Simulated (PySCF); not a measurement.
# Checking a proposed structure

A compound C₃H₉NSi gives the data below (simulated from a calculation) and was assigned the structure `CC/C=N\[SiH3]`.

$^{13}$C{$^{1}$H} NMR (computed): δ 177.2 (CH), 29.4 (CH3), -3.5 (CH3).

$^{1}$H NMR (600 MHz, computed): δ 8.71 (q, 1H), 5.24 (q, 2H), 2.02 (d, 3H), 0.27 (t, 3H).

One averaged value for each set of equivalent atoms, one conformer, non-relativistic, no solvent model. Shieldings: GIAO PBE0/pcSseg-1; structure optimised with GFN2-xTB; PySCF 2.14.

Scale: $^{1}$H, $^{13}$C vs TMS (reference shieldings calculated alike).

Q: Compare with the shifts computed for the proposed structure, pairing carbons in order of shift.

A: Atoms are numbered as in `[CH3:1][CH2:2]/[CH:3]=[N:4]\[SiH3:5]` (H(Xn): hydrogen on atom n).

```tsv
atom	computed for proposal	given list	difference
C3	183.9	177.2	+6.7
C2	37.2	29.4	+7.8
C1	11.7	-3.5	+15.2
```

The rms difference is 10.6 ppm and the largest +15.2 ppm at C1 (methyl carbon). The carbon types in order of shift don't match either: CH, CH2, CH3 for the proposal against CH, CH3, CH3 in the data. The proposal doesn't fit.

Q: Which isomer fits?

A: `C/C=N\[SiH2]C`.

1. Carbon types of the structure: 1 × CH, 2 × CH3, leaving 2 H on heteroatoms.
2. δC 177.2: C=N carbon.
3. δC -3.5: methyl carbon bonded to Si; an electropositive neighbour leaves it electron-rich and shielded.
4. δH 8.71: hydrogen on a C=N carbon.
5. δH 0.27: hydrogen on a methyl carbon bonded to Si; an electropositive neighbour shields it, as in TMS itself.

This is the structure that produced the data.

Shifts are as computed. Against solution values, carbons near 30 ppm lie about +3 ppm off and those near 130 ppm about +5 ppm. Of 1211 compounds with measured shifts, 218 miss one by over three times the rms of a fit or turn the order of signals round; such compounds aren't used in these exercises. Multiplicities follow the n + 1 count of equivalent neighbours, as no J values were calculated; m marks all less simple cases, F and P coupling included.

Run times: of two timed runs behind this (PBE0/pcSseg-1 NMR shielding; inputs of 14 atoms), the shorter took 11 s of wall time and the longer 39 s, on one thread of Arm Neoverse V2 or Intel Xeon at 2.5 GHz. The hosts were shared with other jobs.
